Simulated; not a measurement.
Basis sets compared for NiH2(phosphinine)2 (C₁₀H₁₂NiP₂). Total charge 0; singlet. Geometry PBE-D4/def2-SVP. The program on 6 threads of Intel Xeon on a shared host; times are rough, and most runs start from earlier orbitals.

Cartesian coordinates in Å:
```
Ni 0.0583 -1.1679 1.4716
H 0.0162 -1.7622 2.9374
H 0.1974 -2.4575 2.3772
P 0.3695 -1.8287 -0.4925
C 1.8698 -2.0603 -1.3535
C 1.9484 -2.4350 -2.6990
C 0.8281 -2.6730 -3.5145
C -0.4885 -2.5587 -3.0342
C -0.8131 -2.1900 -1.7244
H 2.8014 -1.8925 -0.7896
H 2.9504 -2.5517 -3.1461
H 0.9871 -2.9591 -4.5650
H -1.3161 -2.7703 -3.7325
H -1.8739 -2.1161 -1.4363
P -0.3301 0.8802 1.6854
C -1.8450 1.7343 1.5372
C -1.9696 3.1246 1.6291
C -0.8891 3.9975 1.8472
C 0.4294 3.5355 2.0054
C 0.7960 2.1866 1.9538
H -2.7465 1.1269 1.3580
H -2.9771 3.5619 1.5231
H -1.0821 5.0796 1.8962
H 1.2234 4.2812 2.1813
H 1.8557 1.9146 2.0845
```

The restricted singlet is unstable towards broken spin symmetry in Hartree–Fock (as tested in another run); at PBE-D4/def2-SVP, PBE-D4/def2-TZVP, PBE0-D4/def2-SVP, PBE0-D4/def2-TZVP this wasn't settled. In the singlet, H2 and H3 lie 0.91 Å apart (atoms count from 1), so these atoms are partly bonded to each other.

Binding counts from free atoms (Ni triplet, H doublet, P quartet, C triplet) in the same basis, without a counterpoise term.

```json
{"level": "PBE-D4/def2-SVP", "functions": "267", "energy (Eh)": "-2577.6120", "HOMO (eV)": "-4.10", "LUMO (eV)": "-1.92", "binding per atom (eV)": "4.74", "wall time": "4 s"}
{"level": "PBE0-D4/def2-SVP", "functions": "267", "energy (Eh)": "-2577.6640", "HOMO (eV)": "-5.42", "LUMO (eV)": "-1.18", "binding per atom (eV)": "4.57", "wall time": "7 s"}
```

(1) Estimate the rows for PBE-D4/def2-TZVP, PBE0-D4/def2-TZVP (with forces).

## Answers

(1) 
```csv
level,functions,energy (Eh),HOMO (eV),LUMO (eV),binding per atom (eV),wall time
PBE-D4/def2-TZVP,501,-2578.4973,-4.52,-2.06,4.68,8 s
PBE0-D4/def2-TZVP (with forces),501,-2578.5356,-5.67,-1.29,4.53,41 s
```
